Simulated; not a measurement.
Reactions of ClH₄SSbSi, SMILES `Cl[SiH2][S][SbH2]`.

Gas-phase electronic energies from the program, PBE0-D4/def2-TZVP geometries. CCSD(T)/CBS is the MP2 limit (def2-TZVPP, def2-QZVPP) plus CCSD(T) − MP2 in def2-TZVPP, frozen cores. This one scheme is used for every species, atoms too. For atomizations the MP2-based limit and the directly extrapolated one differ by several kJ/mol either way, and by 10 to 25 for some Ge, Se and Sn compounds, so smaller differences from it don't rank the levels. Functionals use def2-TZVPP. B3LYP here is the variant with VWN-RPA as its local correlation; programs differ in this. Open shells (•) are unrestricted, without spin–orbit coupling. Spin–orbit coupling would lower the free atoms: a little for Cl, S, Si. Elements past krypton have def2 core potentials. For Ge, I, Sb outer-core shells are correlated without core-valence functions, so the limit isn't a true one: a few kJ/mol of doubt a bond, and 10 to 20 or more in all where bonds break to atoms. Scalar relativity is left out up to krypton. One conformer a species, not always the lowest.

| reaction | B3LYP-D4 (eV) | CCSD/CBS(def2) (eV) | HF/CBS(def2) (eV) |
| --- | --- | --- | --- |
| `Cl[SiH2][S][SbH2]` + HI → `[SbH2][I]` + `S[SiH2]Cl` | -0.37 | -0.40 | -0.55 |
| `Cl[SiH2][S][SbH2]` + CH₄ → `C[SiH2][S][SbH2]` + HCl | 1.12 | 1.08 | 1.14 |
| `Cl[SiH2][S][SbH2]` + `FCS` → `FCS[SiH2]Cl` + `[SH][SbH2]` | 0.12 | 0.13 | 0.09 |
| `Cl[SiH2][S][SbH2]` + `[NH2][GeH2][Cl]` → `Cl[SiH2][NH][GeH2][Cl]` + `[SH][SbH2]` | 0.02 | -0.01 | -0.16 |
| `Cl[SiH2][S][SbH2]` + `CC(=N)O` → `C/C(O)=[N]\[SbH2]` + `S[SiH2]Cl` | 0.78 | 0.80 | 0.82 |
| `Cl[SiH2][S][SbH2]` + `F[SiH2]F` → `F[SiH](F)[SiH2]Cl` + `[SH][SbH2]` | 0.87 | 0.93 | 0.89 |
| `Cl[SiH2][S][SbH2]` → Cl• + 4 H• + S• + Sb• + Si• | 22.50 | 22.21 | 15.66 |
| `Cl[SiH2][S][SbH2]` + NH₃ → `[NH2][SbH2]` + `S[SiH2]Cl` | 0.85 | 0.83 | 0.71 |
| `Cl[SiH2][S][SbH2]` → `[SH][SbH2]` + `[SiH]Cl` | 2.67 | 2.74 | 2.53 |
| `Cl[SiH2][S][SbH2]` + `N[SiH3]` → `[SiH3][NH][SbH2]` + `S[SiH2]Cl` | 0.69 | 0.66 | 0.60 |

Problem. Give the CCSD(T)/CBS values in the same order. (An estimate is asked.)

Solution. Computed: -0.37, 1.08, 0.14, 0.03, 0.78, 0.96, 22.65, 0.86, 2.78, 0.68 eV.

Largest T1 diagnostic: 0.015, for `C/C(O)=[N]\[SbH2]`.

Wall-clock times of runs on species here (2 to 11 atoms): PBE0-D4/def2-TZVPP single point (21 runs), 0.2 to 6.5 s each on 2 to 4 threads, plus one NVIDIA H100 GPU for one of the runs; CCSD(T)/def2-QZVPP single point (7 runs), 0.95 to 49 s each on 2 to 4 threads; MP2/def2-QZVPP single point (14 runs), 5.5 to 23 s each on 2 to 4 threads, plus one NVIDIA H100 GPU for one of the runs; PBE0-D4/def2-TZVP vibrational analysis (18 runs), 1.5 s to 7.9 min each on 2 to 4 threads. They ran on various AMD EPYC, Arm Neoverse and Intel Xeon processors (where recorded). Some hosts and some GPUs were shared, so the times are rough. The program was a development build.
